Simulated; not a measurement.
Two isomers of CH5BGeO: A = `B1[CH2][GeH2][O]1`, B = `O=C[BH][GeH3]`.

Computed with an electronic-structure code on PBE0-D4/def2-TZVP structures; ΔE is electronic, products minus reactants. CCSD(T)/CBS is the MP2 limit (def2-TZVPP, def2-QZVPP) plus CCSD(T) − MP2 in def2-TZVPP, frozen cores. Functionals use def2-TZVPP. B3LYP here is the variant with VWN-RPA as its local correlation; programs differ in this. For Ge outer-core shells are correlated without core-valence functions, which leaves a few kJ/mol of doubt a bond. Scalar relativity is left out up to krypton. One conformer a species, not always the lowest.

(1) Which is lower in electronic energy at CCSD(T)/CBS, and by how much? (Best estimate.)

(2) Give E(B) − E(A) in kJ/mol with ωB97M-V, B3LYP, CCSD/def2-TZVPP, CCSD(T)/def2-TZVPP, r2SCAN-D4, HF/def2-TZVPP, BLYP-D4. (An estimate is asked.)

(3) Does the order hold for the free energy at 298.15 K (harmonic terms from PBE0-D4)? (Estimate.)

Largest T1 diagnostic: 0.018.

Results:

(1) The program gave: A, by 286.2 kJ/mol.

(2) The calculation gave: ωB97M-V 286.6, B3LYP 263.2, CCSD/def2-TZVPP 286.2, CCSD(T)/def2-TZVPP 283.6, r2SCAN-D4 273.5, HF/def2-TZVPP 276.3, BLYP-D4 246.0. None reverses the order clearly.

(3) Computed: Yes: G(B) − G(A) = +263.5 kJ/mol, for one conformer each.

From BLYP to BHLYP (50 % exact exchange), in def2-TZVPP and without D4, E(B) − E(A) moves by +40.2 kJ/mol. At CCSD(T), def2-SVP lies −19.8 kJ/mol from the extrapolated value and def2-TZVPP −2.6 kJ/mol.

Wall-clock times of runs on species here (9 atoms): BLYP-D4/def2-TZVPP single point (2 runs), 3.1 to 3.2 s each; CCSD(T)/def2-SVP single point (2 runs), 7.5 to 9.5 s each; MP2/def2-QZVPP single point (2 runs), 32 to 33 s each; PBE0-D4/def2-TZVP vibrational analysis (2 runs), 2.7 to 3 min each. They ran on 2 threads of Arm Neoverse V1. The hosts were shared, and the program was a development build.
